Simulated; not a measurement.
Question: Ra3+, 85 electrons, occupied as [Hg] 6p3 7p2 (not the ground configuration). Calculated with a radial shooting solver on a logarithmic mesh with Libxc functionals: Dirac Kohn-Sham, LDA (Slater exchange, VWN5 correlation), spin-unpolarised, spherical densities, point nucleus; open shells fill j = l - 1/2 first.

Spin-orbit splittings of the eigenvalues, e(l+1/2) - e(l-1/2), with zeta = 2 splitting/(2l+1) and mean radii in bohr:

| shell | occ. | splitting (eV) | zeta (eV) | <r> j=l-1/2 | <r> j=l+1/2 |
|---|---|---|---|---|---|
| 2p | 6 | 3074 | 2049 | 0.04922 | 0.05891 |
| 3p | 6 | 699.5 | 466.4 | 0.1481 | 0.1656 |
| 3d | 10 | 145.1 | 58.04 | 0.1432 | 0.1484 |
| 4p | 6 | 178.4 | 118.9 | 0.3430 | 0.3789 |
| 4d | 10 | 33.13 | 13.25 | 0.3780 | 0.3890 |
| 4f | 14 | 8.239 | 2.354 | 0.3850 | 0.3906 |
| 5p | 6 | 39.51 | 26.34 | 0.7667 | 0.8482 |
| 5d | 10 | 5.644 | 2.258 | 0.9737 | 1.004 |
| 6p | 3 | 6.985 | 4.657 | 1.789 | 1.979 |
| 6d | 0 | 0.7565 | 0.3026 | 2.604 | 2.674 |
| 7p | 2 | ? | ? | 3.806 | 4.097 |

Estimate the 7p splitting.

Answer: 1.695 eV (zeta = 1.130 eV).

The calculation behind this needed 0.29 s of wall time on one thread (processor not recorded).
